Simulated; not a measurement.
The numbers below are computed, except where a source is named.
All-electron atom: Mg4.5+ in [He] 2s2 2p(up 2.5, down 1) (fractional occupations, a model configuration). Level of theory: non-relativistic Kohn-Sham, PBE, spin-polarised, spherical densities, point nucleus (a radial shooting solver on a logarithmic mesh with Libxc functionals).

Radial electron density D(r) = 4 pi r^2 rho(r):

r (bohr),D(r) (e/bohr),spin D(r)
0.01125,1.345,-0.000116
0.01374,1.890,-0.000101
0.01679,2.621,-0.00000601
0.0205,3.577,0.000281
0.02504,4.786,0.000998
0.03059,6.252,0.00263
0.03736,7.934,0.00612
0.04563,9.719,0.0133
0.05574,11.41,0.0275
0.06753,12.67,0.0532
0.08249,13.32,0.102
0.1007,13.03,0.186
0.1231,11.78,0.327
0.1503,9.850,0.546
0.1836,7.881,0.861
0.2242,6.614,1.27
0.2739,6.512,1.74
0.3345,7.419,2.17
0.4053,8.500,2.42
0.495,8.867,2.38
0.6046,7.876,2.01
0.7385,5.750,1.41
0.902,3.344,0.800
1.102,1.495,0.351
1.346,0.4923,0.114
1.644,0.1121,0.0258
2.007,0.01629,0.00374

D(r) has 2 maxima, at r = 0.0859, 0.476 bohr, and minima at 0.251 bohr, inside which lie 2.21 electrons.

Time and hardware: the run behind this took 0.09 s (wall time) on one thread (processor not recorded).
